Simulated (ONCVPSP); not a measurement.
## Building the ONCV potential for Lr (PBE, scalar-relativistic).

Lr (Z = 103), optimised norm-conserving Vanderbilt (ONCV), made with ONCVPSP 4.0.1 (PBE, scalar-relativistic). Core [Xe] 4f14 5d10, reference 5f14 6s2 6p6 7s1.75 7p1.25. Waves: 6s+7s: rc 1.70 bohr, ncon 3, nbas 6, qcut 5.3 1/bohr, 2 projectors; 6p+7p: rc 2.85 bohr, ncon 4, nbas 8, qcut 3.8 1/bohr, 2 projectors; d scattering state at 0.02 Ha: rc 2.70 bohr, ncon 3, nbas 6, qcut 4 1/bohr, 2 projectors, debl 3.4 Ha; 5f: rc 1.30 bohr, ncon 4, nbas 9, qcut 15.9 1/bohr, 2 projectors, debl 0.6 Ha. Local part: polynomial inside 1.20 bohr (lpopt 5, dvloc0 6 Ha). Core correction: Teter function, fcfact 4.75, rcfact 1.2.

In the d channel the program set the typed energies aside and used -0.121, 3.279 Ha.

Poles of the logarithmic derivatives, all-electron (AE) and pseudo (PS). s: poles at -2.1 (AE) and -2.1, 2.3 (PS) Ha. p: poles at -1.1, 1.8 (AE) and -1.1, 1.8 (PS) Ha. d: poles at 0.4, 3.8 (AE) and 0.4, 3.8 (PS) Ha. f: poles at 0.6 (AE) and 0.6 (PS) Ha. Test radii: s 1.73, p 2.89, d 2.74, f 1.32 bohr.

- Cutoffs needed: 85 Ha and 96 Ha (the cutoffs (Ha) at which the residual kinetic energy of the hardest occupied pseudo-wave falls to 1 and 0.1 mHa per electron)
- Ghost test: ghosts flagged at negative energy: p at -8794.4 eV; GHOST(+) flagged for s at 65.2 eV, d at 348.6 eV; a true bound ghost makes a file unfit for plane-wave use
- Largest excitation error: -13 meV (all-electron minus pseudo) for 5f14 6s2 6p6 7s1 7p0, out of 4 test configurations
- rms error of d²Exc/dni dnj: 3.15 mHa without and 1.54 mHa with the model core

Time and hardware: the ONCVPSP run behind this took 16 s on one thread (processor not recorded). Command: `oncvpsp.x < Lr.dat > Lr.out`.
